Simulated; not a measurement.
Relaxations of different proposals for one formula. B2Br4. Multiplicity 1 throughout.

Level of theory: PBE0-D3(BJ)/def2-TZVP, restricted as run.

```csv
,start,first stationary point,final structure,point group,ΔE (kcal/mol)
A,two monomers face to face,very flat minimum,"three-dimensional, 5 bonds (2 B with 3 neighbours, 4 Br with 1 neighbour) BrB(Br)B(Br)Br",D2d,0.0
B,"two intended bridges, folded",first-order saddle (C2v; mode on B),"three-dimensional, 5 bonds (2 B with 3 neighbours, 4 Br with 1 neighbour) BrB(Br)B(Br)Br",D2d,0.0
C,"direct bond, ends staggered",very flat minimum,"network as at the start; three-dimensional, 5 bonds (2 B with 3 neighbours, 4 Br with 1 neighbour) BrB(Br)B(Br)Br",D2d,0.0
D,"three ligands on one centre, atom B1",very flat minimum,"three-dimensional, 5 bonds (2 B with 3 neighbours, 4 Br with 1 neighbour) BrB(Br)B(Br)Br",D2d,0.0
E,"two intended bridges, planar ring",saddle of order 4 (D2h; mode on B),"three-dimensional, 5 bonds (2 B with 3 neighbours, 4 Br with 1 neighbour) BrB(Br)B(Br)Br",D2d,0.0
```

A symmetric start tends to keep its symmetry and may stop on a saddle point; such points were followed down their imaginary modes. ΔE is the electronic energy of the final structure above the lowest one found. Bonds are judged by distance (1.2 times the sum of covalent radii, 1.32 for bridging hydrogen, 1.5 where pieces are held stiffly; atoms across a flat four-ring of two O, N, S or halogen bridges, and doubly bridged s-block atoms, are not joined). An optimiser finds the nearest stationary point, so a lower structure may exist.
